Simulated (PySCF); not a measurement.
A survey of 17O NMR shifts

In vacuum, relativity neglected, one conformer, rapidly exchanging positions averaged. Shieldings: GIAO PBE0/pcSseg-1; GFN2-xTB structure; PySCF.

Shieldings were converted by a linear fit to measured shifts: 17O: δ = 266.70 − 0.911σ (rms 10.7 ppm, 155 shifts, 12.2 ppm with the 3 outliers that the fit left out vs liquid water, solution or neat liquid). A few per cent of atoms miss by over 2 rms, more outside the fitted compound classes.

(1) Give the 17O shifts of `C=C[P@@](=O)(CC)CO`, `[H]/N=C(\C#N)c1ncon1`, `CC(=O)/C(=C/O[SiH3])[C@@H](C)Cl`, `N#C[C@H]1CC[SiH2]OC1`, `C=C1[SiH2][C@@H]1NC(C)=O`, `N#CCO[SiH]1CCC1`.

(2) Order these by 17O shift, lowest first.
A. COC[C@]1(C#N)C[SiH2]1
B. C[C@@H]1CCC[C@]1(C)C(=O)Cl
C. C#C[SiH2]N(C=O)CC

Results:

(1) 
```
                                                                 compound                                   environment  δ (ppm)
               [CH2:1]=[CH:2][P@@:3](=[O:4])([CH2:5][CH3:6])[CH2:7][OH:8]                                O4: P=O oxygen      6.1
               [CH2:1]=[CH:2][P@@:3](=[O:4])([CH2:5][CH3:6])[CH2:7][OH:8]                            O8: alcohol oxygen    -42.8
                                                     [H]/N=C(\C#N)c1ncon1                          aromatic ring oxygen    350.8
[CH3:1][C:2](=[O:3])/[C:4](=[CH:5]/[O:6][SiH3:7])[C@@H:8]([CH3:9])[Cl:10]                             O3: ketone oxygen    547.5
[CH3:1][C:2](=[O:3])/[C:4](=[CH:5]/[O:6][SiH3:7])[C@@H:8]([CH3:9])[Cl:10]                    O6: oxygen bonded to C, Si     75.7
                                                     N#C[C@H]1CC[SiH2]OC1  oxygen bonded to C, Si, in a 6-membered ring    -17.6
                                                 C=C1[SiH2][C@@H]1NC(C)=O                    amide-type carbonyl oxygen    350.8
                                                          N#CCO[SiH]1CCC1                        oxygen bonded to C, Si     -6.1
```

(2) A (-11.0 ppm, ether oxygen), C (372.4 ppm, amide-type carbonyl oxygen), B (504.9 ppm, carbonyl oxygen).

In solution the two oxygens of a carboxylic acid give one averaged line by proton exchange, and hydrogen bonding shields acid and N–H amide carbonyl oxygens by tens of ppm; neither is in these numbers.

Cost: 9 timed runs behind this (PBE0/pcSseg-1 NMR shielding; inputs of 11 to 23 atoms) took 25 s to 3.5 min of wall time each (median 60 s), on one thread of various AMD EPYC, Arm Neoverse and Intel Xeon processors (where recorded). Some hosts were shared, so the times are rough.
